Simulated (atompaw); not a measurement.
Fr PAW (atompaw): all-electron and pseudo phase curves

```json
{
  "Element": "Fr (Z = 87)",
  "Generator": "atompaw 4.2.0.5",
  "Type": "PAW",
  "Functional": "PBE",
  "Relativity": "scalar-relativistic",
  "Frozen core": "[Xe] 4f14 5d10",
  "Valence charge": "9",
  "Reference configuration": "6s2 6p6 7s1 7p0",
  "Partial waves": "6s (bound): rc 3.00 bohr; 7s (bound): rc 3.00 bohr; 6p (bound): rc 3.00 bohr; 7p (bound, empty): rc 3.00 bohr; 6d channel at 0.3 Ry: rc 3.00 bohr; 5f channel at 0.3 Ry: rc 3.00 bohr",
  "Local potential": "bessel scheme, radius 1.95 bohr",
  "Core correction": "smooth core density matched at 2.15 bohr",
  "Augmentation charge": "sinc compensation charge, radius 2.80 bohr; PAW radius 3.00 bohr; waves and projectors: custom polynom vanderbiltortho"
}
```

The phase is arctan(r·u′/u) with u = r·R(r), unwrapped; energies in Ry, scanned from -4 to 5 Ry. A pole is an energy at which the radial function vanishes at the test radius. The pseudo phase is shifted by a multiple of π to meet the all-electron one at the reference energy, and phase errors are pseudo minus all-electron; the curves can meet again beyond the range given. Levels narrower than the energy grid can be missing from the lists of poles.

```
channel  radius (bohr)  reference energy (Ry)  poles, all-electron  poles, pseudo  unbroken range about the reference energy with phases within 0.05 rad  phase error 1 Ry above the reference energy (rad)
      s           3.00                  -0.16          -1.88, 3.96    -1.88, 3.53                                                              below 3.9                                             -0.009
      p           3.00                  -0.04                -0.30          -0.30                                                              below 2.2                                             -0.000
      d           3.00                   0.30                 1.87           1.76                                                              below 2.6                                             -0.010
      f           3.00                   0.30                 1.14           1.61                                                              below 0.5                                             +0.157
```

Phases in the p channel:

| E (Ry) | all-electron | pseudo |
| --- | --- | --- |
| -4.00 | 1.381 | 1.381 |
| -3.76 | 1.372 | 1.372 |
| -3.52 | 1.363 | 1.362 |
| -3.28 | 1.351 | 1.351 |
| -3.04 | 1.337 | 1.337 |
| -2.80 | 1.320 | 1.320 |
| -2.56 | 1.298 | 1.298 |
| -2.32 | 1.269 | 1.268 |
| -2.08 | 1.226 | 1.226 |
| -1.84 | 1.160 | 1.160 |
| -1.60 | 1.036 | 1.036 |
| -1.36 | 0.728 | 0.728 |
| -1.12 | -0.248 | -0.248 |
| -0.88 | -1.139 | -1.139 |
| -0.64 | -1.418 | -1.418 |
| -0.40 | -1.539 | -1.539 |
| -0.16 | -1.609 | -1.609 |
| 0.08 | -1.660 | -1.660 |
| 0.32 | -1.703 | -1.703 |
| 0.56 | -1.743 | -1.743 |
| 0.80 | -1.785 | -1.785 |
| 1.04 | -1.834 | -1.834 |
| 1.28 | -1.895 | -1.896 |
| 1.52 | -1.980 | -1.982 |
| 1.76 | -2.109 | -2.116 |
| 2.00 | -2.334 | -2.351 |
| 2.24 | -2.756 | -2.802 |
| 2.48 | -3.399 | -3.471 |
| 2.72 | -3.916 | -3.973 |
| 2.96 | -4.196 | -4.236 |
| 3.20 | -4.350 | -4.381 |
| 3.44 | -4.444 | -4.470 |
| 3.68 | -4.507 | -4.531 |
| 3.92 | -4.553 | -4.576 |
| 4.16 | -4.588 | -4.611 |
| 4.40 | -4.615 | -4.639 |
| 4.64 | -4.638 | -4.664 |
| 4.88 | -4.657 | -4.686 |

The atompaw run behind this took 2 min (wall time) on one thread (processor not recorded).
